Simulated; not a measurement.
Values are calculated unless marked as measured or tabulated.
The lead ion Pb3+, configuration [Xe] 4f14 5d10 6s1. Level of theory: Dirac Kohn-Sham, BLYP, spin-unpolarised, spherical densities, point nucleus (a radial shooting solver on a logarithmic mesh with Libxc functionals).

Normalised radial functions P(r) = r R(r) (large component), r in bohr:

| r | 4f5/2 | 6p1/2 |
|---|---|---|
| 0.0006142 | 0.0000 | 0.0026 |
| 0.0008324 | 0.0000 | 0.0035 |
| 0.001128 | 0.0000 | 0.0048 |
| 0.001517 | 0.0000 | 0.0064 |
| 0.002056 | 0.0000 | 0.0089 |
| 0.002786 | 0.0000 | 0.0124 |
| 0.003776 | 0.0000 | 0.0176 |
| 0.005117 | 0.0000 | 0.0251 |
| 0.00688 | 0.0001 | 0.0355 |
| 0.009324 | 0.0002 | 0.0500 |
| 0.01264 | 0.0005 | 0.0688 |
| 0.01713 | 0.0014 | 0.0903 |
| 0.02321 | 0.0039 | 0.1095 |
| 0.03145 | 0.0107 | 0.1157 |
| 0.04229 | 0.0278 | 0.0937 |
| 0.05731 | 0.0698 | 0.0289 |
| 0.07768 | 0.1624 | -0.0709 |
| 0.1053 | 0.3430 | -0.1540 |
| 0.1427 | 0.6416 | -0.1339 |
| 0.1918 | 1.0233 | 0.0211 |
| 0.26 | 1.3881 | 0.2046 |
| 0.3523 | 1.5355 | 0.1915 |
| 0.4775 | 1.3530 | -0.0789 |
| 0.6471 | 0.9305 | -0.3444 |
| 0.8701 | 0.4937 | -0.2848 |
| 1.179 | 0.1856 | 0.1210 |
| 1.598 | 0.0468 | 0.5698 |
| 2.166 | 0.0071 | 0.7479 |
| 2.935 | 0.0006 | 0.5876 |
| 3.946 | 0.0000 | 0.2910 |
| 5.348 | 0.0000 | 0.0779 |
| 7.249 | 0.0000 | 0.0098 |

4f5/2: eigenvalue -163.83 eV, 0 radial nodes, <r> = 0.451 bohr, 90 % of the charge inside 0.716 bohr. 6p1/2 (empty): eigenvalue -28.300 eV, 4 radial nodes at r = 0.0630, 0.186, 0.444, 1.09 bohr, <r> = 2.43 bohr, 90 % of the charge inside 3.51 bohr.

The run behind this needed 0.28 s of wall time on one thread (processor not recorded).
